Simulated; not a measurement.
Species: H5B2Si, SMILES `B[B-][SiH3]` (charge -1, multiplicity 1).

Q: Give a relaxed geometry from PBE0-D3(BJ)/def2-TZVPD run with an electronic-structure code.

A: One answer among several that fit: the end point of this relaxation (other conformers can exist; outside a Z-matrix the atoms follow the SMILES, hydrogens last).
Z-matrix (Å, degrees):
```
B
B 1 1.5320
H 2 1.2152 1 122.34
H 2 1.2167 3 116.11 1 179.94
Si 1 1.9508 4 157.55 2 -179.31
H 5 1.5049 1 106.87 4 179.23
H 5 1.5115 6 104.29 1 127.11
H 5 1.5115 6 104.24 7 105.77
```
